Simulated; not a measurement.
The numbers below are computed, except where a source is named.
Kinetic energies: the exact non-interacting value of the Kohn-Sham orbitals and orbital-free approximations, in hartree. Species: Rg [Rn] 5f14 6d10 7s1; Ra+ [Rn] 7s1; Cn [Rn] 5f14 6d10 7s2; Ce47+ [Ne] 3s1. Code: a radial shooting solver on a logarithmic mesh with Libxc functionals. Model: non-relativistic Kohn-Sham, exchange-only LDA, spin-polarised, spherical densities, point nucleus. Every spin shell is full or empty, so the densities are truly spherical. Functionals are evaluated on that one density, not self-consistently.

functional           Rg      Ra+       Cn    Ce47+
exact           40057.0  23079.3  40918.2  6366.54
Thomas-Fermi      38397    22049    39227   5968.5
von Weizsacker    12689   7907.3    12923   3472.4
TF + vW/9         39807    22928    40663   6354.4
LC94              40073    23088    40934   6397.3
APBEK             40077    23093    40939   6402.1
revAPBEK          40124    23123    40986   6421.2
Perdew 92         39810    22930    40666   6355.1
LKT               45692    26621    46655   8114.3
DePristo-Kress    39977    23036    40835   6394.8

Run times: 4 timed runs behind this took 0.22 to 0.85 s of wall time each, on one thread (processor not recorded).
